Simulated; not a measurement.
Cu(CO)(SMe) (C2H3CuOS), relaxed as a singlet with RKS r2SCAN-D4/def2-SVP, starting from the GFN2-xTB geometry. Force threshold 0.02 eV/Å.

Start:

```
atom   x (Å)   y (Å)   z (Å)
 Cu1   0.707  -0.983   0.813
  C2   0.258  -2.005   2.187
  O3  -0.055  -2.655   3.072
  S4   1.210   0.273  -0.857
  C5  -0.316   1.205  -1.242
  H6  -1.109   0.512  -1.509
  H7  -0.087   1.851  -2.083
  H8  -0.606   1.802  -0.382
```

Task: Estimate the energy that the relaxation releases and the steps that it takes.

Result: 2.8 kJ/mol, in 4 steps; 4.3 s on 4 threads of AMD EPYC 9R45 on a shared host. No frequencies were taken in this run, so the end may be a saddle point.

Task: Does the start keep its bonding and symmetry?

Result: By distances, no bond broke or formed. The bond that changes most is Cu1–S4, from 2.15 to 2.13 Å (atoms count from 1). Point group Cs at the start, Cs at the end, both within 0.05 Å.

Task: Predict the relaxed structure.

Result: 
```tsv
atom	x (Å)	y (Å)	z (Å)
Cu1	0.6905	-0.9588	0.7921
C2	0.2537	-1.9980	2.1805
O3	-0.0543	-2.6502	3.0661
S4	1.2462	0.2612	-0.8584
C5	-0.3015	1.1837	-1.2239
H6	-1.1233	0.5093	-1.5056
H7	-0.0937	1.8466	-2.0766
H8	-0.6176	1.8062	-0.3741
```
Bond lengths: 1 × C–Cu 1.79 Å; 1 × C–O 1.14 Å; 1 × C–S 1.84 Å; 1 × Cu–S 2.13 Å; 3 × C–H 1.10 Å.
